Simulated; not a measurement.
The input:
Input:
```yaml
crystal:
  periodic: [false, false, false]
  atoms:
    - {symbol: Br, position_ang: [-0.00000000, -0.00000000, -1.74081997]}
    - {symbol: B, position_ang: [0.00000000, 0.00000000, 0.00000000]}
    - {symbol: Br, position_ang: [0.00000000, 0.00000000, 5.22245991]}
basis:
  gaussian:
    orbitals: 6-31G
hamiltonian:
  xc: pbe
total_charge: 1
scf: {lower_state_search: off}
magnetization: {spin_polarized: true}
```

Task: What is the computed <S^2> (PBE/6-31G)?

Result: 1.008. One B–Br bond is stretched to three times its length, and the run ended on a broken-symmetry solution with 37 electrons of each spin. Its stability wasn't checked, so a lower state may exist; the total energy below is of this same solution.

Task: What is the computed total energy (PBE/6-31G)?

Result: -5171.129770 Ha

Task: Predict the number of basis functions from PBE/6-31G.

Result: 67 (with Cartesian d functions; 63 with spherical ones)
